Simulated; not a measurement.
`CC([SiH3])Cl` + `B[SiH](C)Cl` → `C[SiH](Cl)B[SiH3]` + `CCCl` at 400 K and 1 bar (formal exchange of groups at the Si–C bond).

Program: an electronic-structure code. Geometries: PBE0-D4/def2-TZVP. ΔE: electronic, gas phase. CBS: MP2 limit from def2 TZ/QZ plus the TZ coupled-cluster correction, frozen cores. Each species was taken in one conformer, which may not be the lowest.

```
            species  CCSD(T)/CBS energy (Eh)  H − E (kJ/mol)  S (J/(mol·K))
     `CC([SiH3])Cl`               -829.17173           243.3          358.7
      `B[SiH](C)Cl`               -815.33808           209.0          376.1
`C[SiH](Cl)B[SiH3]`              -1105.61576           262.8          455.0
             `CCCl`               -538.89655           195.0          294.4
```

H − E and S are ideal-gas, rigid-rotor, harmonic terms from PBE0-D4/def2-TZVP, for one conformer and one mirror image of each species. 1 Eh = 2625.50 kJ/mol, R = 8.31446 J/(mol·K).

Question: By hand: ΔE, ΔH, ΔS and ΔG.

Answer: ΔE = (-1105.61576) + (-538.89655) − (-829.17173) − (-815.33808) = -0.00250 Eh = -6.6 kJ/mol. Δ(H − E) = 262.8 + 195.0 − 243.3 − 209.0 = 5.5, so ΔH = -1.1 kJ/mol. ΔS = 455.0 + 294.4 − 358.7 − 376.1 = 14.6 J/(mol·K). ΔG = -1.1 − 400 × (14.6)/1000 = -6.9 kJ/mol.

Question: By hand: the equilibrium constant, and the temperature at which ΔG would vanish if ΔH and ΔS stayed fixed.

Answer: log₁₀ K = −ΔG/(RT ln 10) = 0.9. ΔH and −TΔS have one sign here, so there is no such temperature. One of them is within its doubt of zero, so this could turn.

TΔS isn't small against ΔH here. A doubt of 5 kJ/mol in ΔE shifts log₁₀ K by 0.7 here. Other conformers and mirror images would add mixing entropy, several J/(mol·K) or more a flexible species. Modes under 60 cm⁻¹, often nearly free rotors, make the harmonic entropy too high. These are equilibria of isolated gas molecules and say nothing of rates. Largest T1 diagnostic: 0.012 (customary marks: 0.02 for closed shells, 0.045 for open ones).

Wall times of runs on species here (8 to 13 atoms): PBE0-D4/def2-TZVP relaxation (4 runs), 12 to 86 s each; PBE0-D4/def2-TZVP vibrational analysis (4 runs), 66 s to 4 min each. They ran on 2 to 4 threads of Arm Neoverse V1 or Arm Neoverse V2. The hosts were shared, so the times are rough. The program was a development build.
